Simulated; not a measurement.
Born–Oppenheimer molecular dynamics of Cl$_{2}$H$_{2}$OSn (6 atoms, charge 0, multiplicity 1). It starts from a relaxed structure.

All numbers below come from RKS PBE0/def2-SVP.

* ensemble: NVT, Nosé–Hoover chain
* time step: 1 fs
* steps asked: 100
* set temperature: 100 K
* thermostat: time constant 1 fs, chain length 1
* seed: 364056

First frame:

```xyz
6
Properties=species:S:1:pos:R:3
Sn 0.090 -0.026 0.047
Cl 0.080 0.091 2.382
H 1.658 0.030 -0.597
Cl -1.236 1.748 -0.698
O -0.748 -1.715 -0.498
H -1.639 -1.825 -0.142
```

Problem. What does the run give?

Solution. The run went to its last step.

- steps done: 100
- time covered: 100 fs
- mean temperature over the second half: 99 K
- spread of the potential energy over the second half: 6.5 meV per atom
- mean potential energy of the second half above the start: 12.0 meV per atom

The conserved energy stayed within 0.35 meV per atom of its start (net change 0.11 meV per atom), so the integration is sound. A run of 0.1 ps of so small a system gives no equilibrium averages.

Problem. What happens to the structure?

Solution. The same pairs are bonded in the first frame and the last. Pairs count as bonded within 1.25 times the sum of covalent radii (0.12 Å more for H–H). Another seed would give other details.

Problem. How do temperature and energy run in time?

Solution. 
```
time (fs)  T (K)  potential energy less start (eV)  conserved less start (meV/atom)
        0    100                             0.000                             0.00
        9     93                             0.033                             0.04
       18     74                             0.072                             0.08
       27     77                             0.049                             0.07
       36     90                             0.045                             0.05
       45    107                             0.070                             0.08
       54     93                             0.049                             0.07
       63     78                             0.070                             0.13
       72     75                             0.135                             0.26
       81    120                             0.118                             0.17
       90    115                             0.041                             0.08
       99    100                             0.028                             0.10
```

Time of the run: 4 min on 1 thread of Intel(R) Xeon(R) 6975P-C (Granite Rapids) (shared host), peak memory 0.2 GiB.
